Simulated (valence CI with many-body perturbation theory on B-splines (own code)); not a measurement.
# Th76+: electric-dipole lines

Calculated by relativistic CI+MBPT: four valence electrons over a frozen Dirac-Fock core [Ne], a basis of 11 s, 11 p, 9 d, 7 f, 5 g, 2 h, 1 i functions for each j, with the one-electron correlation potential Σ1, the two-electron term Σ2, the three-electron term Σ3, Breit, model QED; selected CI, second order for the rest (own B-spline code, finite nucleus).

No measured spectrum was set against this ion. As an estimate, large intervals hold to a few tenths of a per cent, small ones and those within an open d or f shell to about a per cent.

Lines 51 to 100 of 275 in falling wavelength, among levels below 2734.8 eV, chosen from the strongest by gf and those to the six lowest levels. Wavelengths and rates use the calculated energies. Electric multipoles are in the length gauge, E1 and E2 with the static RPA response of the core. Weak lines are less certain than strong ones. Lines between different terms over intervals too small for the method are left out, as are lines whose strength nearly cancels. The highest levels of a list are the least certain.

Levels are named by their leading jj configuration (3d3/2^4 stands for four electrons in 3d with j = 3/2), which in mixed levels can hold well under half, so a name can repeat and another be missing. Letters in brackets count levels of one name in rising energy.

```csv
λ vac (Å),Upper,Lower,A (s⁻¹),S (a.u.)
46.49,(3s 3p1/2^2 3d3/2) J=2,(3s 3p1/2^2 3p3/2) J=1,1.63e+10,4.04e-03
46.48,(3s 3p1/2^2 3p3/2) J=1,(3s^2 3p1/2 3p3/2) J=1,2.73e+10,4.05e-03
46.28,(3s 3p1/2 3p3/2 3d5/2) J=4 [c],(3s^2 3p3/2 3d5/2) J=4,3.19e+10,1.41e-02
46.18,(3s 3p1/2 3p3/2 3d3/2) J=2 [b],(3s 3p1/2 3p3/2^2) J=2 [b],3.96e+10,9.61e-03
46.11,(3s 3p1/2 3p3/2 3d3/2) J=2 [d],(3s^2 3p3/2 3d3/2) J=3,5.39e+10,1.30e-02
45.96,(3s 3p1/2 3d3/2^2) J=2 [a],(3s 3p1/2 3p3/2 3d3/2) J=3 [a],5.22e+10,1.25e-02
45.78,(3s^2 3p1/2 3d3/2) J=2,(3s^2 3p1/2 3p3/2) J=2,1.84e+10,4.37e-03
45.21,(3p1/2^2 3p3/2^2) J=2,(3s 3p1/2 3p3/2^2) J=3,1.17e+11,2.66e-02
45.09,(3p1/2^2 3p3/2 3d3/2) J=3,(3s 3p1/2 3p3/2 3d3/2) J=4,1.17e+11,3.71e-02
43.95,(3s^2 3p1/2 3d3/2) J=2,(3s^2 3p1/2 3p3/2) J=1,2.27e+08,4.76e-05
43.86,(3s 3p1/2 3d3/2^2) J=2 [b],(3p1/2^2 3p3/2^2) J=2,2.80e+10,5.83e-03
43.71,(3p1/2^2 3p3/2 3d3/2) J=1,(3p1/2^2 3p3/2^2) J=2,1.21e+11,1.49e-02
43.04,(3s 3p1/2^2 3d3/2) J=1,(3s 3p1/2^2 3p3/2) J=2,1.03e+10,1.21e-03
41.61,(3s 3p1/2^2 3d3/2) J=2,(3s 3p1/2^2 3p3/2) J=2,1.62e+10,2.87e-03
41.52,(3s 3p1/2 3d3/2^2) J=2 [b],(3s 3p1/2 3p3/2 3d3/2) J=3 [a],3.49e+10,6.17e-03
37.17,(3s^2 3p1/2 3d3/2) J=1,(3s^2 3p1/2 3p3/2) J=2,1.45e+10,1.10e-03
35.96,(3s^2 3p1/2 3d3/2) J=1,(3s^2 3p1/2 3p3/2) J=1,2.73e+09,1.88e-04
29.67,(3s 3p1/2^2 3d5/2) J=2,(3s^2 3p1/2 3d3/2) J=1,5.70e+10,3.67e-03
27.32,(3s 3p1/2 3p3/2 3d5/2) J=1 [a],(3s 3p1/2 3p3/2^2) J=1 [b],9.87e+10,2.98e-03
26.82,(3s 3p1/2^2 3d5/2) J=3,(3s^2 3p1/2 3d3/2) J=2,5.17e+09,3.45e-04
26.00,(3s 3p1/2 3p3/2 3d5/2) J=1 [b],(3s 3p1/2 3p3/2^2) J=1 [b],1.18e+11,3.08e-03
25.80,(3s 3p1/2^2 3d5/2) J=2,(3s^2 3p1/2 3d3/2) J=2,6.68e+06,2.83e-07
25.77,(3s 3p1/2 3p3/2 3d5/2) J=2 [b],(3s 3p1/2 3p3/2^2) J=2 [b],2.09e+11,8.83e-03
25.31,(3s 3p1/2 3p3/2 3d5/2) J=3 [c],(3s 3p1/2 3p3/2^2) J=2 [b],8.86e+10,4.96e-03
25.26,(3s 3p1/2 3p3/2 3d5/2) J=1 [a],(3s 3p1/2 3p3/2^2) J=0,2.04e+11,4.87e-03
25.16,(3s 3p1/2 3p3/2 3d5/2) J=1 [c],(3s 3p1/2 3p3/2^2) J=1 [b],2.16e+11,5.08e-03
25.15,(3s^2 3p3/2 3d5/2) J=2,(3s^2 3p3/2^2) J=2,5.17e+11,2.03e-02
25.10,(3s^2 3d3/2 3d5/2) J=3,(3s^2 3p3/2 3d3/2) J=2,6.80e+11,3.72e-02
25.00,(3s 3p1/2^2 3d5/2) J=2,(3s 3p1/2^2 3p3/2) J=1,5.02e+11,1.94e-02
24.99,(3s 3p1/2 3p3/2 3d5/2) J=0,(3s 3p1/2 3p3/2^2) J=1 [b],8.73e+11,6.73e-03
24.92,(3s^2 3p1/2 3d5/2) J=2,(3s^2 3p1/2 3p3/2) J=2,1.10e+11,4.21e-03
24.78,(3s^2 3p1/2 3d5/2) J=3,(3s^2 3p1/2 3p3/2) J=2,6.75e+11,3.55e-02
24.78,(3s 3p1/2 3p3/2 3d5/2) J=2 [a],(3s 3p1/2 3p3/2^2) J=2 [a],5.09e+11,1.91e-02
24.78,(3s 3p1/2 3p3/2 3d5/2) J=3 [b],(3s 3p1/2 3p3/2^2) J=3,5.49e+11,2.88e-02
24.52,(3s 3p1/2 3p3/2 3d5/2) J=4 [b],(3s 3p1/2 3p3/2^2) J=3,5.03e+11,3.30e-02
24.48,(3s 3p1/2 3p3/2 3d5/2) J=2 [d],(3s 3p1/2 3p3/2^2) J=1 [b],9.25e+11,3.35e-02
24.48,(3s^2 3d3/2 3d5/2) J=2,(3s^2 3p3/2 3d3/2) J=2,3.25e+11,1.17e-02
24.47,(3s^2 3d3/2 3d5/2) J=3,(3s^2 3p3/2 3d3/2) J=3,1.10e+11,5.57e-03
24.46,(3s^2 3p3/2 3d5/2) J=1,(3s^2 3p3/2^2) J=0,8.54e+11,1.85e-02
24.41,(3s^2 3d3/2 3d5/2) J=2,(3s^2 3p3/2 3d3/2) J=1,5.69e+11,2.04e-02
24.37,(3s^2 3p1/2 3d5/2) J=2,(3s^2 3p1/2 3p3/2) J=1,7.92e+11,2.83e-02
24.36,(3s 3p1/2^2 3d5/2) J=3,(3s 3p1/2^2 3p3/2) J=2,6.34e+11,3.17e-02
24.33,(3s 3p1/2 3p3/2 3d5/2) J=1 [c],(3s 3p1/2 3p3/2^2) J=1 [a],6.28e+11,1.34e-02
24.30,(3s 3p1/2 3p3/2 3d5/2) J=2 [b],(3s 3p1/2 3p3/2^2) J=3,1.98e+11,7.02e-03
24.29,(3s 3p1/2 3p3/2 3d5/2) J=2 [c],(3s 3p1/2 3p3/2^2) J=1 [a],8.10e+11,2.87e-02
24.22,(3s 3p1/2 3p3/2 3d5/2) J=3 [a],(3s 3p1/2 3p3/2^2) J=2 [a],9.88e+11,4.85e-02
24.18,(3s^2 3d3/2 3d5/2) J=1,(3s^2 3p3/2 3d3/2) J=0,4.42e+11,9.25e-03
24.15,(3s 3p1/2 3p3/2 3d5/2) J=2 [c],(3s 3p1/2 3p3/2^2) J=2 [b],3.05e+11,1.06e-02
24.14,(3s 3p1/2 3p3/2 3d5/2) J=3 [d],(3s 3p1/2 3p3/2^2) J=2 [b],9.65e+11,4.69e-02
24.14,(3s^2 3d3/2 3d5/2) J=1,(3s^2 3p3/2 3d3/2) J=1,4.10e+11,8.54e-03
```

The run behind this took 3.4 min of wall time on one thread of Arm Neoverse V1. The host was shared with other jobs, which can slow a run.
